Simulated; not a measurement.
Trend from Sc to Lr: ionisation energy by Delta-SCF between NIST ground configurations, and size. Method: scalar-relativistic Kohn-Sham, PBE, spin-polarised, spherical densities, point nucleus; open shells are filled with parallel spins first (spin-orbit coupling, left out, can overturn this in heavy ions); computed with a radial shooting solver on a logarithmic mesh with Libxc functionals.

| species | configuration | IE (eV) | NIST (eV) | kind | -e(HOMO) (eV) | outermost | <r> outermost (bohr) |
|---|---|---|---|---|---|---|---|
| Sc | [Ar] 3d1 4s2 | 6.461 | 6.561 | exp. | 3.512 (3d) | 4s | 3.77 |
| Lu | [Xe] 4f14 5d1 6s2 | 5.377 | 5.426 | exp. | 1.949 (5d) | 6s | 3.68 |
| Lr | [Rn] 5f14 7s2 7p1 | 3.998 | 4.96 | exp. | 2.112 (7p) | 7p | 5.15 |

Reference values: NIST Atomic Spectra Database (exp. = measured, semi-emp. = semi-empirical, theory = theoretical value adopted there). Open shells are spherical and high-spin; term and fine-structure splittings are not resolved. Spin-orbit splitting is averaged out at the scalar-relativistic level.

Cost: 6 timed runs behind this needed 0.16 to 0.44 s of wall time each (median 0.36 s), on one thread (processor not recorded).
